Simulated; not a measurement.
The numbers below are computed, except where a source is named.
Question: Coulomb parameter of the 4f shell of the dysprosium ion Dy3+ in the model configuration [Xe] 4f7 5d2, as a second difference U = [E(n + 0.5) + E(n - 0.5) - 2 E(n)] / (0.5)^2 with all orbitals relaxed. "Bare": the charge of the atom changes with n. "Screened": the 5d shell takes up the change at fixed total charge, which measures U(4f,4f) + U(5d,5d) - 2 U(4f,5d). Code: a radial shooting solver on a logarithmic mesh with Libxc functionals. Model: scalar-relativistic Kohn-Sham, LDA (Slater exchange, Perdew-Wang correlation), spin-unpolarised, spherical densities, finite nucleus; Fermi nuclear charge, rms radius 5.2218 fm. Estimate both.

Answer: U(bare) = 20.973 eV, U(screened by 5d) = 6.465 eV, against the Slater integral F0(4f,4f) = 34.132 eV with frozen orbitals.

Timing: 5 timed runs behind this needed 0.13 s of wall time each, on one thread (processor not recorded).
